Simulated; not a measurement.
Reactions of CH$_{7}$NOSSi (`CO[SiH](N)S`).

Computed with an electronic-structure code on PBE0-D4/def2-TZVP structures; ΔE is electronic, products minus reactants. CCSD(T)/CBS is the MP2 limit (def2-TZVPP, def2-QZVPP) plus CCSD(T) − MP2 in def2-TZVPP, frozen cores. This one scheme is used for every species. Functionals use def2-TZVPP. B3LYP here is the variant with VWN-RPA as its local correlation; programs differ in this. Triplets are unrestricted, without spin–orbit coupling. def2 core potentials past Kr. For Ga, Zr outer-core shells are correlated without core-valence functions, which leaves a few kJ/mol of doubt a bond. Scalar relativity is left out up to krypton. One conformer a species, not always the lowest.

| reaction | CCSD(T)/CBS(def2) (kJ/mol) |
| --- | --- |
| `CO[SiH](N)S` + `[NH2][Zr]([Cl])([Cl])[Cl]` → `N[SiH](N)S` + `C[O][Zr]([Cl])([Cl])[Cl]` | -43 |
| `CO[SiH](N)S` + NH₃ → `N[SiH](N)S` + CH₃OH | 45 |
| `CO[SiH](N)S` + `C[O][Ga]([Cl])[Cl]` → `CO[SiH](S)Cl` + `C[O][Ga]([NH2])[Cl]` | ? |
| `CO[SiH](N)S` + `OC1=C(F)C1` → `CO[SiH](O)S` + `NC1=C(F)C1` | -75 |
| `CO[SiH](N)S` + `BO[SiH2]F` → `CO[SiH2]N` + `F[SiH2]OBS` | ? |
| `CO[SiH](N)S` + SiH₄ → `CO[SiH]([SiH3])S` + NH₃ | 65 |
| `CO[SiH](N)S` + HCl → `CO[SiH](S)Cl` + NH₃ | -38 |
| `CO[SiH](N)S` + CH₃NH₂ → `CN[SiH](N)S` + CH₃OH | 41 |
| `CO[SiH](N)S` + HCl → `N[SiH](S)Cl` + CH₃OH | 3 |
| `CO[SiH](N)S` → `[CH2]` (triplet) + `N[SiH](O)S` | ? |

Fill in the missing values. (Estimate.)

The program gave: `CO[SiH](N)S` + `C[O][Ga]([Cl])[Cl]` → `CO[SiH](S)Cl` + `C[O][Ga]([NH2])[Cl]`: +29.9 kJ/mol; `CO[SiH](N)S` + `BO[SiH2]F` → `CO[SiH2]N` + `F[SiH2]OBS`: -9.8 kJ/mol; `CO[SiH](N)S` → `[CH2]` (triplet) + `N[SiH](O)S`: +380.6 kJ/mol.

Largest T1 diagnostic: 0.016, for `C[O][Zr]([Cl])([Cl])[Cl]`.

Wall times of runs on species here (2 to 13 atoms): PBE0-D4/def2-TZVPP single point (23 runs), 0.2 to 17 s each on 2 to 4 threads; PBE0-D4/def2-TZVP vibrational analysis (18 runs), 1.5 s to 10 min each on 2 to 4 threads, plus one NVIDIA H100 GPU for one of the runs. They ran on various AMD EPYC, Arm Neoverse and Intel Xeon processors (where recorded). Some hosts and some GPUs were shared, and the program was a development build.
